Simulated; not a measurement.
Og, configuration [Rn] 5f14 6d9 7s2 7p6 7d1 (a chosen configuration; the ground configuration is not known). All-electron calculation, scalar-relativistic Kohn-Sham, PBE, spin-polarised, spherical densities, point nucleus; open shells are filled with parallel spins first (spin-orbit coupling, left out, can overturn this in heavy ions). Program: a radial shooting solver on a logarithmic mesh with Libxc functionals.

Normalised radial functions P(r) = r R(r), r in bohr:

```
   r/bohr * 6d down, o 7p up, + 7d up (the largest magnitude, 1.05, reaches the edge; | marks zero, & curves that meet)
 0.002908                             &
 0.004135                             &o
  0.00588                             &o
 0.008361                             &o
  0.01179                             +*o
  0.01677                             +* o
  0.02384                             + o*
  0.03363                             |&   *
  0.04782                            o|+     *
    0.068                          o  |+     *
  0.09669                           o +  *
   0.1364                       *    +| o
   0.1939                   *        +|    o
   0.2758                            o&
    0.389                      o      | +          *
   0.5531                             |&      *
   0.7865              *            + |         o
    1.118  *                       +  | o
    1.577         *      o            +
    2.243          o          *       |    +
    3.189                o          * |       +
    4.499                        o    *        +
    6.397                            o*        +
    9.096                             &      +
    12.93                             &   +
    18.24                             & +
    25.94                             &
```

6d down: eigenvalue -43.287 eV, 3 radial nodes at r = 0.110, 0.277, 0.633 bohr, <r> = 1.28 bohr, 90 % of the charge inside 1.86 bohr. 7p up: eigenvalue -11.487 eV, 5 radial nodes at r = 0.0420, 0.119, 0.262, 0.539, 1.18 bohr, <r> = 2.51 bohr, 90 % of the charge inside 3.64 bohr. 7d up: eigenvalue -0.701 eV, 4 radial nodes at r = 0.110, 0.276, 0.620, 1.57 bohr, <r> = 7.05 bohr, 90 % of the charge inside 11.7 bohr.

Time and hardware: the calculation behind this took 0.45 s of wall time on one thread of Arm Neoverse V2. The host was shared with other jobs, which can slow a run.
